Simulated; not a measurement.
Polarisability of the hassium ion Hs+, [Rn] 5f14 6d5 7s2, at imaginary frequency. All-electron calculation, scalar-relativistic Kohn-Sham, LDA (Slater exchange, VWN5 correlation), spin-polarised, spherical densities, finite nucleus; open shells are filled with parallel spins first (spin-orbit coupling, left out, can overturn this in heavy ions); Fermi nuclear charge, rms radius 5.97 fm (estimated from 0.836 A^(1/3) + 0.57 fm). Program: a radial shooting solver on a logarithmic mesh with Libxc functionals. Response by self-consistent Sternheimer equations with the Hartree and adiabatic LDA kernel, the relativistic mass of each level held fixed and spin-orbit coupling left out.

| w (hartree) | alpha1(iw) (bohr^3) |
|---|---|
| 0.00266 | 27.97 |
| 0.0143 | 27.94 |
| 0.0360 | 27.76 |
| 0.0697 | 27.21 |
| 0.118 | 25.92 |
| 0.186 | 23.53 |
| 0.280 | 19.96 |
| 0.413 | 15.68 |
| 0.605 | 11.44 |
| 0.892 | 7.776 |
| 1.35 | 4.910 |
| 2.12 | 2.828 |
| 3.59 | 1.426 |
| 6.94 | 0.5651 |
| 17.5 | 0.1298 |

Static values: alpha1 = 27.97 bohr^3 (4.145 angstrom^3; uncoupled 55.09). C6 = 300.6, triple-dipole C9 = 5772 atomic units. One-pole (London) frequency 4 C6 / (3 alpha1^2) = 0.512 hartree, against 0.540 for minus the highest occupied eigenvalue.

The calculation behind this took 2.2 s (wall time) on one thread (processor not recorded).
